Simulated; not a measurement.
Final energies of [Al(Me)F]+ ([CH3][Al+][F]) in kcal/mol relative to the state "singlet", each level at its own relaxed geometry (unnamed code in def2-TZVP; open shells unrestricted; singlets unrestricted at PBE, unrestricted at r2SCAN, unrestricted at B3LYP (VWN5), unrestricted at PBE0). An optimiser finds the nearest stationary point, so a lower structure may exist.

The multiplicity alone is fixed; the levels may sit in different spatial states of the open shells.

The structure taken as zero, at PBE0/def2-TZVP:

```xyz
6

Al    -0.0051    -0.9653     0.6762
C      0.0031     0.5929    -0.4153
H     -0.7274     1.3048    -0.0217
H     -0.2622     0.3104    -1.4376
H      1.0036     1.0335    -0.3959
F     -0.0120    -2.2763     1.5943
```
Charge +1, spin multiplicity 1.

```json
[
 {"state": "triplet", "ends at PBE0 as": "bonds of the start, bent, 96° (Cs)", "PBE": "70.2", "r2SCAN": "65.0", "B3LYP (VWN5)": "70.1", "PBE0": "?"},
 {"state": "singlet", "ends at PBE0 as": "bonds of the start, linear (C3v)", "PBE": "0.0", "r2SCAN": "0.0", "B3LYP (VWN5)": "0.0", "PBE0": "0.0"}
]
```

Q: Estimate the withheld PBE0 energies.

A: 
- triplet, PBE0: 69.7
